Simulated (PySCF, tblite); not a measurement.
One entry of a table of gas-phase calculations, keyed by method. Lists by class give the value and the number of equivalent atoms.

```json
{
 "formula": "C6H9NO2Si",
 "smiles": "[H]/N=C\\C(=C\\C#C)O[SiH2]OC",
 "inchi": "InChI=1S/C6H9NO2Si/c1-3-4-6(5-7)9-10-8-2/h1,4-5,7H,10H2,2H3/b6-4-,7-5-",
 "charge": 0,
 "multiplicity": 1,
 "geometry_level": "GFN2-xTB",
 "electronic_structure_code": "PySCF",
 "results": {
  "GFN2-xTB geometry": {
   "rotational_constants_GHz": [1.315, 0.863, 0.526]
  },
  "PBE0/pcSseg-1 ground state and GIAO shieldings, non-relativistic": {
   "dipole_D": 3.83,
   "homo_eV": -6.88,
   "lumo_eV": -1.82,
   "shift_vs_computed_TMS_C_by_class_ppm": [
    [167.1, 1],
    [160.9, 1],
    [98.2, 1],
    [97.2, 1],
    [83.9, 1],
    [50.0, 1]
   ],
   "shift_vs_computed_TMS_H_by_class_ppm": [
    [11.93, 1],
    [7.72, 1],
    [5.53, 2],
    [5.03, 1],
    [3.91, 3],
    [3.01, 1]
   ],
   "shielding_other_nuclei_by_class_ppm": [
    ["N", -99.5, 1],
    ["O", 216.4, 1],
    ["O", 321.3, 1],
    ["Si", 382.3, 1]
   ]
  },
  "GFN2-xTB harmonic vibrations, gas phase": {
   "strongest_ir_bands_cm-1_km_per_mol_modes": [
    [577.9, 200.4, 1],
    [808.4, 224.6, 1],
    [1171.6, 346.5, 1],
    [1328.9, 220.6, 1],
    [1693.1, 239.9, 1],
    [2246.9, 408.5, 1]
   ],
   "zpe_kcal_per_mol": 84.1
  }
 }
}
```

With B = h/(8π²I), that is 505.379 GHz u Å² over I, the principal moments of inertia are 384.3, 585.4 and 960.4 u Å² (most abundant isotopes). In atomic units the dipole is 1.51 e·bohr (1 au = 2.5417 D). The rotational constants make it an asymmetric top with κ = (2B − A − C)/(A − C) = -0.15, nearer the prolate limit (−1).

One conformer (not necessarily the lowest) at the GFN2-xTB geometry, without solvent or vibrations. NMR classes are plain means over equivalent atoms (diastereotopic ones count apart unless rotation or inversion swaps them), as if these changed places fast; in this geometry the members of some classes differ.

Conformer computed: `[H]/[N:6]=[CH:5]\[C:4](=[CH:3]\[C:2]#[CH:1])[O:7][SiH2:8][O:9][CH3:10]`: C3–C4–C5–N6 180°, C3–C4–O7–Si8 5°, C4–O7–Si8–O9 177°, O7–Si8–O9–C10 180°.

Wall time with 19 atoms in the input: PBE0/pcSseg-1 NMR shielding in PySCF, 64 s, on one thread of Arm Neoverse V1. The hosts were shared with other jobs, which can slow a run.
